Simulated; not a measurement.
Species: Bh II. Configuration: [Rn] 5f14 6d4 7s2.

All-electron calculation, scalar-relativistic Kohn-Sham, Slater X-alpha with alpha = 0.604, spin-polarised, spherical densities, finite nucleus; open shells are filled with parallel spins first (spin-orbit coupling, left out, can overturn this in heavy ions); Fermi nuclear charge, rms radius 5.97 fm (estimated from 0.836 A^(1/3) + 0.57 fm). Program: a radial shooting solver on a logarithmic mesh with Libxc functionals.

Energy parts (eV):
| part | energy |
|---|---|
| total | -1126331.46 |
| kinetic | 1436208.90 |
| electron-nucleus | -2954154.88 |
| Hartree | 406235.53 |
| exchange | -14621.00 |

Orbitals (lengths in bohr, moments of r in powers of bohr; r(90%) holds 90 % of the orbital's charge):
orbital,occ.,eigenvalue (eV),r(90%)
1s down,1,-169616.9,0.0202
1s up,1,-169616.9,0.0202
2s up,1,-33753.19,0.0708
2s down,1,-33753.11,0.0708
2p up,3,-26172.36,0.0726
2p down,3,-26172.28,0.0726
3s up,1,-8921.442,0.172
3s down,1,-8921.408,0.172
3p up,3,-6884.373,0.187
3p down,3,-6884.338,0.187
3d up,5,-5520.021,0.177
3d down,5,-5519.965,0.177
4s up,1,-2476.567,0.356
4s down,1,-2476.499,0.356
4p up,3,-1816.256,0.398
4p down,3,-1816.188,0.398
4d up,5,-1297.195,0.420
4d down,5,-1297.117,0.420
4f up,7,-796.2374,0.416
4f down,7,-796.1651,0.416
5s up,1,-612.2827,0.699
5s down,1,-612.1301,0.699
5p up,3,-395.0439,0.809
5p down,3,-394.8997,0.809
5d up,5,-210.7104,0.941
5d down,5,-210.5396,0.940
6s up,1,-104.6314,1.50
6s down,1,-103.6903,1.49
6p up,3,-51.4720,1.92
6p down,3,-49.7119,1.90
5f up,7,-42.4110,1.29
5f down,7,-41.9302,1.28
7s up,1,-14.3582,3.90
7s down,1,-12.2161,4.12
6d up,4,-12.1598,3.18
6d down,0,-9.7402,3.33

The highest occupied level is 6d up at -12.160 eV. For comparison, the ionisation energy in NIST's Atomic Spectra Database is 17.5 eV (semi-empirical). In exact Kohn-Sham theory the highest level is minus the ionisation energy, but local and semilocal functionals leave it too shallow, through self-interaction and a potential that decays too fast; potentials with the right tail come closer. Summed over all electrons, <r^2> = 73.96 bohr^2, which gives a Langevin (diamagnetic) susceptibility term of -58.6 x 10^-6 cm^3/mol. The density falls to 0.001 e/bohr^3 at r = 4.45 bohr.

Cost: the run behind this took 0.38 s of wall time on one thread (processor not recorded).
